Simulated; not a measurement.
All-electron atom: the uranium ion U+ in [Rn] 5f3 6d1 7s1 (not the ground configuration). Method: scalar-relativistic Kohn-Sham, BLYP, spin-polarised, spherical densities, point nucleus; open shells are filled with parallel spins first (spin-orbit coupling, left out, can overturn this in heavy ions); computed with a radial shooting solver on a logarithmic mesh with Libxc functionals.

Normalised radial functions P(r) = r R(r), r in bohr:

r           6p up    5f up
0.002684   0.0102   0.0000
0.003667   0.0166   0.0000
0.00505    0.0269   0.0000
0.006955   0.0428   0.0000
0.009502   0.0652   0.0001
0.01309    0.0958   0.0003
0.01802    0.1306   0.0009
0.02482    0.1582   0.0028
0.0339     0.1561   0.0078
0.04669    0.0948   0.0210
0.0643    -0.0371   0.0521
0.08784   -0.1813   0.1135
0.121     -0.2109   0.2188
0.1666    -0.0140   0.3482
0.2294     0.2655   0.4247
0.3134     0.2556   0.3363
0.4316    -0.1536   0.0203
0.5944    -0.4686  -0.4264
0.812     -0.1772  -0.7736
1.118      0.5014  -0.8713
1.54       0.8763  -0.7296
2.121      0.7115  -0.4856
2.897      0.3499  -0.2690
3.99       0.0997  -0.1184
5.494      0.0146  -0.0381
7.506      0.0010  -0.0082
10.34      0.0000  -0.0009

6p up: eigenvalue -29.661 eV, 4 radial nodes at r = 0.0595, 0.169, 0.390, 0.887 bohr, <r> = 1.81 bohr, 90 % of the charge inside 2.62 bohr. 5f up: eigenvalue -9.779 eV, 1 radial node at r = 0.438 bohr, <r> = 1.47 bohr, 90 % of the charge inside 2.41 bohr.

Cost: the calculation behind this needed 0.43 s on one thread (processor not recorded).
